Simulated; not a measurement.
Reactions of C2H3NO2 (`NC(=O)C=O`).

Isolated molecules relaxed with PBE0-D4/def2-TZVP; ΔE leaves out vibrations. CBS: MP2 limit from def2 TZ/QZ plus the TZ coupled-cluster correction, frozen cores. This one scheme is used for every species. DFT in def2-TZVPP. One conformer a species, not always the lowest.

```
                                               reaction  CCSD(T)/CBS(def2) (eV)
          `NC(=O)C=O` + `CC(N)O` → `CC(O)NC=O` + `NC=O`                   -0.39
      `NC(=O)C=O` + `C[SiH3]` → `C[SiH2]C(N)=O` + `C=O`                    0.15
                  `NC(=O)C=O` + H₂S → `NC(=O)S` + `C=O`                       ?
`NC(=O)C=O` + `NC(F)[SiH3]` → `O=CNC(F)[SiH3]` + `NC=O`                   -0.34
```

Problem. Fill in the missing values. (An estimate is asked.)

Solution. Computed: `NC(=O)C=O` + H₂S → `NC(=O)S` + `C=O`: +0.32 eV.

Largest T1 diagnostic: 0.016, for `NC(=O)C=O`.

Wall-clock times of runs on species here: CCSD(T)/def2-TZVPP single point (11 runs), 0.3 s to 5.6 min each. They ran on 2 to 4 threads of various AMD EPYC, Arm Neoverse and Intel Xeon processors (where recorded). Some shared hosts; development build.
